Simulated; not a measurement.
Q: Charge is removed step by step from the 4p down level of Br+, starting from [Ar] 3d10 4s2 4p(up 3, down 1). All-electron calculation, scalar-relativistic Kohn-Sham, r2SCAN, spin-polarised, spherical densities, finite nucleus; meta-GGA in the generalised Kohn-Sham scheme; Fermi nuclear charge, rms radius 4.1629 fm. Program: a radial shooting solver on a logarithmic mesh with Libxc functionals. At the starting occupation the eigenvalue is -16.440 eV. Estimate the energy to remove one whole electron from this level, the eigenvalue at the end, and how far E(n) bends from a straight line.

A: Delta-SCF 21.030 eV; final eigenvalue -25.575 eV; the deviation from the straight line is -1.147 eV at 0.5 electron removed, the largest on the grid computed. Slater's transition state (half an electron removed) gives 21.047 eV. Integrating minus the eigenvalue over the occupation (Janak's theorem) gives 21.034 eV. In this scalar-relativistic scheme the density is built from large components alone, so the theorem holds only approximately. The mean slope of the eigenvalue, de/dn, is 9.13 eV per electron. Ionisation energy of Br+ in the NIST Atomic Spectra Database: 21.591 eV (measured).

Time and hardware: 11 timed runs behind this took 0.17 to 0.2 s of wall time each (median 0.17 s), on one thread (processor not recorded).
